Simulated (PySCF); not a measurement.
**[Dy(CH3)3]− at several levels of theory**

Computed with PySCF 2.14.0 (density fitting, no spin-orbit coupling) at the geometry relaxed with PBE0:

```xyz
13
[Dy(CH3)3]− (singlet in the valence; each metal's 4f electrons, 10 of them, lie in its core potential, out of spins and levels)
Dy    0.0000    0.0000   -0.0066
C     2.6711   -0.0040    0.0030
H     3.1314    0.7014   -0.7249
H     3.1088    0.2903    0.9841
H     3.1308   -0.9916   -0.2249
C    -1.3321    2.3153    0.0030
H    -2.1731    2.3612   -0.7249
H    -1.8058    2.5472    0.9841
H    -0.7067    3.2072   -0.2249
C    -1.3391   -2.3112    0.0030
H    -0.9583   -3.0626   -0.7249
H    -1.3030   -2.8375    0.9841
H    -2.4241   -2.2156   -0.2249
```

```
level                                                 basis    state  HOMO (eV)  gap (eV)  charge on Dy1 (e)  population of f-type functions on Dy1 (polarisation alone where 4f lies in the core)  dipole about the centre of mass (D)  largest force component (eV/Å)
 PBE0     Dy lcecp-0-SVP with ECP56, C def2-SVP, H def2-SVP  singlet          –         –               0.66                                                                                  0.01                                 0.02                            0.01
 TPSS                                              the same  singlet          –         –               0.60                                                                                  0.01                                 0.02                            0.20
 PBE0  Dy lcecp-0-TZVP with ECP56, C def2-TZVP, H def2-TZVP  singlet          –         –               1.36                                                                                  0.01                                 0.03                            0.36
```

In the lcecp rows the 4f levels are missing from HOMO and gap, and the state counts the valence alone.

Charges are Mulliken's, which hang on the basis. The relaxation used the grid (50, 194), these runs (75, 302) or, all-electron (x2c bases, spin-free X2C Hamiltonian), (99, 590).

Task: What does BP86 with Dy lcecp-0-SVP with ECP56, C def2-SVP, H def2-SVP give here?

Result: state singlet, charge on Dy1 (e) 0.50, population of f-type functions on Dy1 (polarisation alone where 4f lies in the core) 0.01, dipole about the centre of mass (D) 0.01, largest force component (eV/Å) 0.32. Time: 7.9 s on 2 threads of Arm Neoverse V1 (shared host), from an already converged density.

A frequency check found unstable modes (3, the lowest at -37 cm⁻¹), so the relaxed geometry is a saddle point, or these are noise. An lcecp potential fixes the number of 4f electrons, so in runs with it no electron can move into or out of that shell; real Dy(II) is rare or takes another configuration.
